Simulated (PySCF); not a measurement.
**Spinor energies of Np⁷⁶⁺ (neptunium, charge +76)**

Start: [Ne] 3s2 3p5; 3p1/2 filled at m_j = -1/2, +1/2; 3p3/2 filled at m_j = -1/2, +1/2, +3/2. Calculated with PySCF 2.14 in an uncontracted even-tempered set (17 s from 30 bohr⁻², ratio 2.4; 15 p from 39 bohr⁻², ratio 2.4; 4 d from 130 bohr⁻², ratio 2.6; 4 f from 200 bohr⁻², ratio 2.6): generalised Hartree-Fock with the X2C-1e Hamiltonian and a Gaussian nucleus; one run each with spin-orbit coupling (SO) switched off, then screened by Boettger's factors.

```json
{"spinor shell": "1s1/2", "electrons": "2", "ε, spin-free (eV)": "-126265.9", "ε, screened SO (eV)": "-126178.2", "weight of nominal j (screened SO)": "1.000", "rms radius, screened SO (bohr)": "0.0150"}
{"spinor shell": "2s1/2", "electrons": "2", "ε, spin-free (eV)": "-29199.3", "ε, screened SO (eV)": "-29170.3", "weight of nominal j (screened SO)": "1.000", "rms radius, screened SO (bohr)": "0.0603"}
{"spinor shell": "2p1/2", "electrons": "2", "ε, spin-free (eV)": "-25377.1", "ε, screened SO (eV)": "-28414.7", "weight of nominal j (screened SO)": "1.000", "rms radius, screened SO (bohr)": "0.0504"}
{"spinor shell": "2p3/2", "electrons": "4", "ε, spin-free (eV)": "-25377.1", "ε, screened SO (eV)": "-24298.9", "weight of nominal j (screened SO)": "1.000", "rms radius, screened SO (bohr)": "0.0597"}
{"spinor shell": "3s1/2", "electrons": "2", "ε, spin-free (eV)": "-11542.4", "ε, screened SO (eV)": "-11533.0", "weight of nominal j (screened SO)": "1.000", "rms radius, screened SO (bohr)": "0.147"}
{"spinor shell": "3p1/2", "electrons": "2", "ε, spin-free (eV)": "-10436.8", "ε, screened SO (eV)": "-11237.1", "weight of nominal j (screened SO)": "1.000", "rms radius, screened SO (bohr)": "0.138"}
{"spinor shell": "3p3/2", "electrons": "3", "ε, spin-free (eV)": "-10436.8", "ε, screened SO (eV)": "-10142.7", "weight of nominal j (screened SO)": "1.000", "rms radius, screened SO (bohr)": "0.154"}
```

```tsv
quantity	spin-free	screened SO
E (hartree)	-21443.88480	-21541.65433
M_J	3/2	3/2
⟨J²⟩	3.750	3.750
⟨L²⟩	2.000	2.134
⟨S²⟩	0.750	0.885
```

Each row is a mean over spinors that exchange with the open shell spreads.

Breit and QED terms are absent; they matter most for the inner s and p1/2 levels.

Densities and radii are taken from the X2C orbitals without a picture-change correction, which distorts them close to the nucleus.

Without spin-orbit coupling the j labels of p, d and f shells carry no meaning; the spin-free column gives the mean over the occupied spinors of each nl shell.

Cost: of two timed runs behind this, the shorter took 4.5 s of wall time and the longer 4.7 s, on one thread of AMD EPYC 7R43. The hosts were shared with other jobs. Work shared with other runs, such as the integrals, isn't counted.
